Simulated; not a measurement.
Pu II, configuration [Rn] 5f6 7s1. Calculated with a radial shooting solver on a logarithmic mesh with Libxc functionals: scalar-relativistic Kohn-Sham, BLYP, spin-unpolarised, spherical densities, finite nucleus; Fermi nuclear charge, rms radius 5.8948 fm.

Normalised radial functions P(r) = r R(r), r in bohr:

| r | 5p |
|---|---|
| 0.0008759 | 0.0048 |
| 0.001028 | 0.0062 |
| 0.001216 | 0.0080 |
| 0.001427 | 0.0104 |
| 0.001688 | 0.0135 |
| 0.001981 | 0.0174 |
| 0.002343 | 0.0227 |
| 0.00275 | 0.0291 |
| 0.003253 | 0.0377 |
| 0.003817 | 0.0481 |
| 0.004515 | 0.0619 |
| 0.005299 | 0.0784 |
| 0.006268 | 0.0999 |
| 0.007356 | 0.1249 |
| 0.008701 | 0.1565 |
| 0.01021 | 0.1917 |
| 0.01208 | 0.2339 |
| 0.01418 | 0.2778 |
| 0.01677 | 0.3254 |
| 0.01968 | 0.3679 |
| 0.02328 | 0.4030 |
| 0.02732 | 0.4192 |
| 0.03231 | 0.4071 |
| 0.03792 | 0.3572 |
| 0.04486 | 0.2554 |
| 0.05264 | 0.1090 |
| 0.06227 | -0.0873 |
| 0.07307 | -0.2904 |
| 0.08644 | -0.4763 |
| 0.1014 | -0.5734 |
| 0.12 | -0.5361 |
| 0.1408 | -0.3404 |
| 0.1666 | 0.0108 |
| 0.1955 | 0.4011 |
| 0.2312 | 0.7290 |
| 0.2714 | 0.8260 |
| 0.321 | 0.6156 |
| 0.3767 | 0.1429 |
| 0.4456 | -0.4952 |
| 0.5229 | -1.0440 |
| 0.6186 | -1.3793 |
| 0.726 | -1.3997 |
| 0.8588 | -1.1628 |
| 1.008 | -0.8208 |
| 1.192 | -0.4777 |
| 1.399 | -0.2402 |
| 1.655 | -0.0962 |
| 1.942 | -0.0328 |
| 2.297 | -0.0084 |
| 2.696 | -0.0018 |
| 3.189 | -0.0002 |
| 3.742 | 0.0000 |
| 4.427 | 0.0000 |
| 5.195 | 0.0000 |
| 6.146 | 0.0000 |
| 7.212 | 0.0000 |
| 8.531 | 0.0000 |
| 10.01 | 0.0000 |
| 11.84 | 0.0000 |
| 13.9 | 0.0000 |
| 16.44 | 0.0000 |

5p: eigenvalue -228.95 eV, 3 radial nodes at r = 0.0580, 0.166, 0.392 bohr, <r> = 0.721 bohr, 90 % of the charge inside 1.02 bohr.

Run time: the run behind this took 0.2 s of wall time on one thread (processor not recorded).
